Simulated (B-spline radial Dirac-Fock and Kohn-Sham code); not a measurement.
# Run log: Fr

ΔSCF core binding energies without Breit or QED terms, calculated with a radial finite-basis atomic code.

Input (task.json):

```json
{"items": [{"Z": 87, "q": 0, "cfg": [[1, 0, 2], [2, 0, 2], [2, 1, 6], [3, 0, 2], [3, 1, 6], [3, 2, 10], [4, 0, 2], [4, 1, 6], [4, 2, 10], [4, 3, 14], [5, 0, 2], [5, 1, 6], [5, 2, 10], [6, 0, 2], [6, 1, 6], [7, 0, 1]], "A": 223, "rrms": 5.6951, "do": "settings", "holes": ["K", "L3", "M5"],
  "settings": [{"rel": "dirac", "method": "hf", "nuc": "fermi", "radius_factor": 1.0, "rmax": 45.0, "h": 0.3, "order": 8, "points": 10, "c_factor": 1.0, "maxit": 60, "damp": 0.5, "ndamp": 3, "tol": 1e-08}]}]}
```

Command: `python xray2_run.py task.json out`

Ground-state iterations:

```
iter   energy (Ha)        error
   1   -24306.76161637  2.77e+00
   2   -24307.75994729  1.64e-01
   3   -24307.94032508  4.65e-02
   4   -24307.94701650  2.01e-02
   5   -24307.94836226  3.24e-03
   6   -24307.94847853  1.13e-03
   7   -24307.94849468  2.36e-04
   8   -24307.94849723  5.77e-05
   9   -24307.94849742  9.38e-06
  10   -24307.94849742  1.35e-06
  11   -24307.94849742  7.90e-08
```

The ground state converged in 11 iterations, with total energy -24307.94850 Ha, virial ratio 1.84039 and highest orbital energy -3.61 eV. ΔSCF binding energies: K (1s) 101736.2 eV, L3 (2p3/2) 15079.6 eV, M5 (3d5/2) 3007.3 eV.
